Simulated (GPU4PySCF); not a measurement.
GPU4PySCF job for Ga2(mu-OMe)2(Me)4 (C6H18Ga2O2), SMILES C[O][Ga]([CH3])[CH3].C[O][Ga]([CH3])[CH3] (of the two monomers; the molecule is their bridged dimer), neutral, multiplicity 1, TDDFT-PBE/def2-SVPD. Geometry optimised at ωB97X-D3(BJ)/def2-TZVP. The isomer is the one that the SMILES or the coordinates give; other isomers of the formula were not compared. Other conformers were not sampled.

```python
import numpy as np
import cupy as cp
from pyscf import gto, lo
from gpu4pyscf import dft

mol = gto.M(
    atom='''
    Ga   -0.00000000    0.00000000    1.47169011
    Ga    0.00000000   -0.00000000   -1.47169011
    O    -0.93720159    0.89528101    0.00000000
    C    -1.11285712    2.30140972   -0.00000000
    H    -1.67779892    2.60420703    0.88636663
    H    -1.67779891    2.60420703   -0.88636662
    H    -0.15282679    2.82832879    0.00000000
    C     1.19838654    1.31490525    2.31088203
    H     1.86273835    0.83513344    3.03401698
    H     1.82016286    1.80258064    1.55598174
    H     0.63853315    2.08900628    2.84281525
    C    -1.19838653   -1.31490526    2.31088204
    H    -0.63853314   -2.08900628    2.84281524
    H    -1.86273833   -0.83513345    3.03401699
    H    -1.82016286   -1.80258064    1.55598174
    O     0.93720159   -0.89528101   -0.00000000
    C     1.11285712   -2.30140972    0.00000000
    H     1.67779892   -2.60420703   -0.88636663
    H     0.15282679   -2.82832879   -0.00000000
    H     1.67779891   -2.60420703    0.88636662
    C     1.19838653    1.31490526   -2.31088204
    H     1.86273833    0.83513345   -3.03401699
    H     0.63853314    2.08900628   -2.84281524
    H     1.82016286    1.80258064   -1.55598174
    C    -1.19838654   -1.31490525   -2.31088203
    H    -0.63853315   -2.08900628   -2.84281525
    H    -1.82016286   -1.80258064   -1.55598174
    H    -1.86273835   -0.83513344   -3.03401698
    ''',
    basis='def2-SVPD',
    charge=0,
    spin=0,
    max_memory=12000,
    verbose=3,
)
mf = dft.RKS(mol, xc='pbe').density_fit(auxbasis='def2-universal-jkfit')
mf.grids.atom_grid = (75, 302)
mf.conv_tol = 1e-9
mf.max_cycle = 100
mf.kernel()
td = mf.TDDFT()
td.singlet = True
td.nstates = 12
td.conv_tol = 1e-4
td.positive_eig_threshold = 1e-6
td.max_memory = 500
td.kernel(x0=td.init_guess(mf, 17))
tt = mf.TDA()
tt.singlet = False
tt.nstates = 4
tt.conv_tol = 1e-4
tt.positive_eig_threshold = 1e-6
tt.max_memory = 500
tt.kernel(x0=tt.init_guess(mf, 9))
nocc = mol.nelectron // 2
for name, t in (('singlet', td), ('triplet (TDA)', tt)):
    for e, f, (x, y) in zip(cp.asnumpy(t.e), t.oscillator_strength(), t.xy):
        w = 2 * cp.asnumpy(x)**2
        i, a = np.unravel_index(w.argmax(), w.shape)
        print(f'{name} {e * 27.211386245988:8.4f} eV  f = {f:.4f}  leading pair {i + 1} -> {nocc + a + 1} ({w[i, a]:.2f})')
```

Program output:

```
converged SCF energy = -4237.88596959529
Overwritten attributes  positive_eig_threshold  of <class 'gpu4pyscf.tdscf.rks.CasidaTDDFT'>
Excitation energies (eV)
[5.16387661 5.56510465 5.63400187 5.73905716 6.01881835 6.02652013
 6.1150154  6.21323537 6.25413045 6.389837   6.45607687 6.52034804]
Overwritten attributes  positive_eig_threshold  of <class 'gpu4pyscf.tdscf.rks.TDA'>
Excitation energies (eV)
[5.06661467 5.48084716 5.55641791 5.63914307]
singlet   5.1639 eV  f = 0.0460  leading pair 66 -> 67 (0.99)
singlet   5.5651 eV  f = 0.0000  leading pair 66 -> 68 (1.00)
singlet   5.6340 eV  f = 0.0000  leading pair 66 -> 69 (0.80)
singlet   5.7391 eV  f = 0.0000  leading pair 65 -> 67 (0.80)
singlet   6.0188 eV  f = 0.0111  leading pair 64 -> 67 (1.00)
singlet   6.0265 eV  f = 0.0000  leading pair 66 -> 70 (1.00)
singlet   6.1150 eV  f = 0.0019  leading pair 65 -> 68 (1.00)
singlet   6.2132 eV  f = 0.0482  leading pair 65 -> 69 (0.94)
singlet   6.2541 eV  f = 0.0000  leading pair 63 -> 67 (1.00)
singlet   6.3898 eV  f = 0.0424  leading pair 66 -> 71 (0.89)
singlet   6.4561 eV  f = 0.0000  leading pair 64 -> 68 (1.00)
singlet   6.5203 eV  f = 0.0000  leading pair 64 -> 69 (0.99)
triplet (TDA)   5.0666 eV  f = 0.0000  leading pair 66 -> 67 (1.00)
triplet (TDA)   5.4808 eV  f = 0.0000  leading pair 66 -> 68 (1.00)
triplet (TDA)   5.5564 eV  f = 0.0000  leading pair 66 -> 69 (0.61)
triplet (TDA)   5.6391 eV  f = 0.0000  leading pair 65 -> 67 (0.61)
```

The calculation finished and met its thresholds.
